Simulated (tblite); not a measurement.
All values are computed: GFN2-xTB (tblite) harmonic vibrations without scaling, gas phase. Against measured fundamentals such values can be off by several per cent, at times by over 20. One conformer each. Thermal functions are those of the rigid rotor and harmonic oscillator, without mixing of conformers.

Task: Order these by their ideal-gas entropy at 298.15 K and 1 bar, highest first (cal/(mol K)).
A. `CC[C@@H]1CO[P@@](=O)(OC)O1`
B. `C[C@@H](CN)[S@@+](C)CF`
C. `CCO[P@@]1(=O)OC[C@H](C)O1`
D. `C1CC1`
E. `O([P@]1(OC[C@@H](C)CO1)=O)C`

Result: A (107.6), C (105.5), E (103.9), B (100.8), D (56.5).

```csv
SMILES,atoms,mass (u),symmetry number,modes under 300 cm⁻¹,ZPE (kcal/mol),S translation (cal/(mol K)),S rotation,S vibration,S,Cp
CC[C@@H]1CO[P@@](=O)(OC)O1,21,166.04,1,9,104.1,41.3,29.8,36.5,107.6,42.4
CCO[P@@]1(=O)OC[C@H](C)O1,21,166.04,1,8,104.2,41.3,29.7,34.6,105.5,42.3
CO[P@]1(=O)OC[C@H](C)CO1,21,166.04,1,8,104.3,41.3,29.8,32.9,103.9,42.3
C[C@@H](CN)[S@@+](C)CF,21,138.08,1,9,111.2,40.7,29.1,31.0,100.8,41.5
C1CC1,9,42.05,6,0,50.5,37.2,18.1,1.3,56.5,12.7
```

Entropies and Cp are for 298.15 K and 1 bar.

Cost: one of the runs behind this, the GFN2-xTB harmonic vibrations run (21 atoms in its input), needed 0.83 s on one thread of Arm Neoverse V1, with a peak memory of 0.18 GiB. The host was shared with other jobs.
